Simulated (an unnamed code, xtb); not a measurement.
One start, two levels: H8O2Si3 (intended: SMILES O[Si@@H]([SiH3])O[SiH3]), all coordinates scaled by 1.40.

```xyz
13

O     -3.4819     0.7902    -0.2240
Si    -1.2190    -0.0156    -0.2120
Si     0.4316     1.6152    -2.3140
O     -0.2849     0.3036     1.9897
Si     1.4999    -1.2990     2.2240
H     -4.1493    -0.0308     0.6718
H     -1.2398    -2.0053    -0.7585
H      0.4308     3.6046    -1.7854
H     -0.4243     1.3952    -4.1731
H      2.3672     0.9171    -2.3619
H      2.9312    -1.0029     0.7722
H      0.7563    -3.2168     2.1041
H      2.3821    -1.0555     4.0674
```
Charge 0, spin multiplicity 1.

With GFN2-xTB as run in xtb the first stationary point (very flat minimum (lowest mode 10 cm⁻¹; its symmetry is not resolved)) lies 456.1 kcal/mol below the start; the intended bonds are there; point group C1.

**Question.** What does B3LYP (VWN5)/def2-TZVP, restricted as run in the unnamed code give from the same start?

**Answer.** The same connectivity: the first stationary point (minimum) lies 491.9 kcal/mol below the start; the intended bonds are there; point group C1.
Bonds (Å): O1–Si2 1.649, O1–H6 0.961, Si2–Si3 2.348, Si2–O4 1.639, Si2–H7 1.489, Si3–H8 1.484, Si3–H9 1.484, Si3–H10 1.485, O4–Si5 1.637, Si5–H11 1.480, Si5–H12 1.483, Si5–H13 1.481; angles (°): Si2–O1–H6 119.3, O1–Si2–Si3 105.9, O1–Si2–O4 111.3, O1–Si2–H7 109.6, Si3–Si2–O4 109.8, Si3–Si2–H7 113.4, O4–Si2–H7 107.0, Si2–Si3–H8 110.8, Si2–Si3–H9 110.5, Si2–Si3–H10 109.6, H8–Si3–H9 109.0, H8–Si3–H10 108.6, H9–Si3–H10 108.3, Si2–O4–Si5 154.9 (the first ones only). B3LYP (VWN5): Another start of this set ends 0.16 kcal/mol lower at this level (same bonds; that end against this one: another conformation, Si–O–Si–Si torsions 58° against 130°; C1). Bonds are judged by distance (1.2 times the sum of covalent radii, 1.32 for bridging hydrogen, 1.5 where pieces are held stiffly; atoms across a flat four-ring of two O, N, S or halogen bridges, and doubly bridged s-block atoms, are not joined).
